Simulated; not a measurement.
Excited configurations of Fm IV: one electron is placed in a higher orbital outside [Rn] 5f10. The ground configuration is [Rn] 5f11. Calculated with a radial shooting solver on a logarithmic mesh with Libxc functionals: scalar-relativistic Kohn-Sham, r2SCAN, spin-polarised, spherical densities, finite nucleus; open shells are filled with parallel spins first (spin-orbit coupling, left out, can overturn this in heavy ions); meta-GGA in the generalised Kohn-Sham scheme; Fermi nuclear charge, rms radius 5.89 fm (estimated from 0.836 A^(1/3) + 0.57 fm). Excitation = E - E(ground); binding = E(ion) - E, where the ion is the core of charge +4; n* = 4/sqrt(2 binding) in atomic units, and the quantum defect is n - n*.

outer orbital  excitation (eV)  binding (eV)  quantum defect  eigenvalue (eV)  <r> (bohr)
6d                      11.250        30.269           3.318          -25.569       2.190
6f                      27.904        13.615           2.001          -11.540       4.458
7s                      11.237        30.283           4.319          -27.203       2.844
7p                      19.093        22.426           3.884          -20.038       3.581
7d                      26.507        15.012           3.192          -13.223       4.896
7f                      32.653         8.866           2.045           -7.743       7.793

The Delta-SCF ionisation energy is 41.519 eV (NIST Atomic Spectra Database: 39.3 eV, semi-empirical). Self-interaction in the functional shifts the binding energies and quantum defects, so they are the method's values and not measured ones. Open shells are spherical and high-spin; term and fine-structure splittings are not resolved. Spin-orbit splitting is averaged out at the scalar-relativistic level.

Cost: 8 timed runs behind this needed 0.39 to 0.49 s of wall time each (median 0.41 s), on one thread (processor not recorded).
